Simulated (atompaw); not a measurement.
## Building the PAW (atompaw) potential for Kr (Z = 36) (PBE, scalar-relativistic).

atompaw 4.2.0.5 was run on this input:

```
Kr 36
GGA-PBE scalarrelativistic loggrid 1500 logderivrange -8 5 326
4 4 3 0 0 0
0 0 0
c
c
c
v
c
c
v
v
2
1.65 1.25 1.55 1.35
y
2.8
n
y
2.05
n
y
-5.15
n
custom polynom gramschmidtortho besselshape
3 0.5 ultrasoft
1.15
1.15
1.65
1.65
0.70
0.70
PWSCFOUT
UPFDX 0.0125d0 UPFXMIN -7.d0 UPFZMESH 36.d0
END
```

Command:

```bash
atompaw < Kr.input > Kr.log
```

Output (summary file):

```
Completed calculations for Kr (AE)

 Exchange-correlation type: GGA, Perdew-Burke-Ernzerhof

 Radial integration grid is logarithmic
 r0 =   2.3596915E-04 h =   8.4948893E-03   n =      1500 rmax =   8.0000000E+01

 Scalar relativistic calculation

 AEatom converged in  34 iterations
   nz     =  36.00
   delta  =       3.813981070086E-15

 All Electron Orbital energies:
  n  l      occupancy      energy
  1  0      2.0000000E+00 -1.0406406E+03
  2  0      2.0000000E+00 -1.3703618E+02
  3  0      2.0000000E+00 -1.9401390E+01
  4  0      2.0000000E+00 -1.6940753E+00
  2  1      6.0000000E+00 -1.2115997E+02
  3  1      6.0000000E+00 -1.4346229E+01
  4  1      6.0000000E+00 -6.7967476E-01
  3  2      1.0000000E+01 -5.9828957E+00

 Total energy
   Total                    :    -5580.53050893358886

 ---
 Completed calculations for Kr (SC)

 Exchange-correlation type: GGA, Perdew-Burke-Ernzerhof

 Radial integration grid is logarithmic
 r0 =   2.3596915E-04 h =   8.4948893E-03   n =      1500 rmax =   8.0000000E+01

 Scalar relativistic calculation

 SCatom converged in   4 iterations
   nz     =  36.00
   delta  =       3.418921388294E-17

 Valence Electron Orbital energies:
  n  l      occupancy      energy
   4  0      2.0000000E+00 -1.6940753E+00
   4  1      6.0000000E+00 -6.7967476E-01
   3  2      1.0000000E+01 -5.9828957E+00

 Total energy
   Total                    :    -5580.53050887947575
   Valence                  :     -504.24704942865753

 PAW parameters:
       lmax =            2
         rc =    1.6623264839891458
        irc =         1044
   rc_shape =    1.2558854207558858
    rc_vloc =    1.5530939230659639
    rc_core =    1.3556874538173418
   Vloc: Non norm-conserving form with l= 3;e=   5.0000E-01
   Projector type: polynomial pseudization + Gram-Schmidt ortho.
   Bessel compensation charge shape zeroed at   1.2559E+00

 Number of basis functions     6
 No.   n  nodes  l      Energy         Cp coeff         Occ
  1    4    3    0   -0.1694075E+01  0.1000000E+01  0.2000000E+01
  2  999    4    0    0.2800000E+01  0.6821171E-01  0.0000000E+00
  3    4    2    1   -0.6796748E+00  0.1000000E+01  0.6000000E+01
  4  999    3    1    0.2050000E+01  0.1350731E-01  0.0000000E+00
  5    3    0    2   -0.5982896E+01  0.1000000E+01  0.1000000E+02
  6  999    1    2   -0.5150000E+01 -0.1127481E-02  0.0000000E+00

 Eigenvalues of overlap operator (in the basis of projectors):
    1        3.53223987E-02
    2        1.52783222E-01
    3        5.30691343E-01
    4        2.96491497E+00
    5        3.61215217E+00
    6        2.23811425E+02

 Orbital leakage outside PAW augmentation regions
   orb  is_core?  %out_of_sphere
   1 0    T          -0.00
   2 0    T           0.00
   3 0    T           0.01
   4 0    F          38.48
   2 1    T           0.00
   3 1    T           0.03
   4 1    F          58.94
   3 2    F           0.29

 Summary of PAW energies
   Total valence energy     :   -504.24709806425068
   Smooth energy            :    298.87912174514571
   One center               :   -803.12621980939639
   Smooth kinetic           :    223.62272109681317
   Vloc energy              :     35.65504574249046
   Smooth exch-corr         :    -24.13865567152113
   One-center xc            :   -168.80587377601731
```

The run took about 3.9 s on one core of a shared server CPU.
